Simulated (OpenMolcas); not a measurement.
## SiCNCl2 (SMILES N#C[Si](Cl)Cl): the vertical energy of the quartet above the doublet, rung by rung

The species is SiCNCl2 (5 atoms), meant as a doublet with charge 0. SMILES: `N#C[Si](Cl)Cl`. The coordinates come from a PBE0-D4/def2-TZVP relaxation.

Each level gives the vertical energy of the quartet above the doublet (eV). The values are calculated.

| level | kind | program | value (eV) | less CCSD(T)/def2-SVP | CPU time (all runs) |
| --- | --- | --- | --- | --- | --- |
| UHF/def2-SVP | Hartree–Fock | OpenMolcas | 4.98 | -1.35 | 24 s |
| USVWN5/def2-SVP | LDA | OpenMolcas | 6.05 | -0.28 | 96 s |
| U-revPBE/def2-SVP | GGA | OpenMolcas | 5.87 | -0.46 | 68 s |
| UBLYP/def2-SVP | GGA | OpenMolcas | 5.94 | -0.39 | 71 s |
| UPBE/def2-SVP | GGA | OpenMolcas | 5.89 | -0.44 | 78 s |
| UTPSS/def2-SVP | meta-GGA | OpenMolcas | 5.81 | -0.52 | 1.7 min |
| UPBE0/def2-SVP | global hybrid | OpenMolcas | 5.87 | -0.46 | 64 s |
| ROCCSD(T)/def2-SVP | coupled cluster or CI | OpenMolcas | 6.33 | 0.00 | 1.8 min |

Differences are taken from ROCCSD(T)/def2-SVP for orientation; it has basis-set and higher-order errors of its own. The values span 4.98 to 6.33 eV. CPU times are rough (shared hosts, several kinds of processor): they show what a rung costs within a factor of a few.

Hardware for the timed run behind this: one thread of Arm Neoverse V2. The machine was shared with other jobs.
